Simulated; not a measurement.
The gradient vanishes at this geometry of H4O2Si2 (point group Cs).

```xyz
8

Si    -1.1950    -0.2329    -0.1250
O      1.0465     1.9060     1.3177
O      2.1589    -0.1672    -0.1922
Si     0.9040     0.6634     0.4403
H     -1.8858    -0.6041     1.1244
H     -1.9534     0.8019    -0.8529
H     -1.0224    -1.4279    -0.9807
H      1.9472    -0.9392    -0.7316
```
Charge 0, spin multiplicity 1.

### Question
A frequency calculation with frozen-core MP2/def2-TZVP, restricted as run follows. What does it show?

### Answer
Minimum. Vibrational wavenumbers (cm⁻¹): 47, 145, 248, 280, 384, 450, 532, 544, 796, 873, 920, 964, 967, 1247, 2285, 2310, 2320, 3845. Another start of this set ends 62.2 kcal/mol lower at this level (O1[SiH2]O[SiH2]1; D2h).
